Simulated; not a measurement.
Highest harmonic wavenumber: PBE against PBE0 for 8 period-4 main-group species (cm⁻¹; each level at its own relaxed geometries; where no basis is named, def2-TZVP; DFT functionals carry a dispersion term only where D3 is named).

```json
[
 {"species": "Cl2Ge, singlet", "quantity": "highest mode", "PBE": "389", "PBE0": "408", "PBE − PBE0": "-20"},
 {"species": "GeF4, singlet", "quantity": "highest mode", "PBE": "750", "PBE0": "799", "PBE − PBE0": "-49"},
 {"species": "GeBr2, singlet", "quantity": "highest mode", "PBE": "278", "PBE0": "292", "PBE − PBE0": "-14"},
 {"species": "BBr3, singlet", "quantity": "highest mode", "PBE": "802", "PBE0": "838", "PBE − PBE0": "-35"},
 {"species": "[Cl3Ge]+, singlet", "quantity": "highest mode", "PBE": "520", "PBE0": "549", "PBE − PBE0": "-29"},
 {"species": "GaF2Cl, singlet", "quantity": "highest mode", "PBE": "699", "PBE0": "740", "PBE − PBE0": "-41"},
 {"species": "GeCl4, singlet", "quantity": "highest mode", "PBE": "437", "PBE0": "462", "PBE − PBE0": "-26"},
 {"species": "GaF3, singlet", "quantity": "highest mode", "PBE": "712", "PBE0": "754", "PBE − PBE0": "-42"}
]
```

Over these rows PBE lies above PBE0 in 0 and below it in 8. Mean signed difference -32.0 cm⁻¹ (median -32.2), mean absolute 32.0 cm⁻¹. Range: -49 (GeF4, singlet) to -14 (GeBr2, singlet); nearest: GeBr2, singlet.

Modes are matched by rank, not by symmetry. PBE0 is itself an approximate functional, so these are differences between two approximations. How the rows were picked: each rests on the lowest structure that PBE0 found for a species, here main-group singlets alone with hydrogen on one element at most, and only if it has the bonds drawn (isomer and cluster sets apart). 12 such values of this class stand on points that pass the checks (modes over 15 cm⁻¹, clear bonding, no singlet with degenerate open orbitals and, where defined, T1 under 0.022 for singlets or 0.03 for open shells and <S²> within 0.1 of the pure value); species with a large T1 in CCSD(T) are not taken. For 12 of them PBE reaches like points (same bonds, angles within 12°, torsions within 30°, angle sums at three-coordinate atoms within 8°) that pass too. These 8, one a species, are a random draw from those not tabulated elsewhere. Differences are taken before rounding.
